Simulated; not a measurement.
Relaxations of different proposals for one formula. [Li(OH2)4]+. Multiplicity 1 throughout.

Start A:

```xyz
13

Li    -0.0077     0.0113     0.8859
O      1.6987     0.0113     0.0902
H      2.1533     0.7049    -0.3931
H      2.3316    -0.7089     0.1510
O     -0.0077     1.7071     0.0951
H      0.1936     1.8625    -0.8301
H     -0.0842     2.5785     0.4889
O     -1.7172     0.0113     0.0887
H     -1.9827     0.2269    -0.8079
H     -2.5195    -0.2758     0.5276
O     -0.0077    -1.7022     0.0869
H     -0.6382    -2.4143     0.2160
H      0.5877    -2.0124    -0.5993
```
Charge +1, spin multiplicity 1.

The numbers are results of PBE0-D3(BJ)/def2-TZVP, restricted, not measurements.

|  | start | first stationary point | final structure | point group | ΔE (kcal/mol) |
|---|---|---|---|---|---|
| A | ligands placed rigidly round Li1: square pyramidal cap | minimum | same bonds, tetrahedral | S4 | 0.0 |
| B | ligands placed rigidly round Li1: trigonal monopyramidal | minimum | same bonds, tetrahedral | C1 | 0.0 |
| C | ligands placed rigidly round Li1: tetrahedral | minimum | same bonds, tetrahedral | S4 | 0.0 |
| D | reference geometry (rough xTB geometry) | minimum | same bonds, tetrahedral | C1 | 0.0 |

ΔE is the electronic energy of the final structure above the lowest one found. All four starts reach the same minimum (−312.95345 Eh, almost no dipole); B and D are labelled C1 only because their relaxations stopped slightly off exact S4 symmetry. Bonds are judged by distance (1.2 times the sum of covalent radii, 1.32 for bridging hydrogen, 1.5 where pieces are held stiffly; atoms across a flat four-ring of two O, N, S or halogen bridges, and doubly bridged s-block atoms, are not joined). These are local relaxations, not a global search.
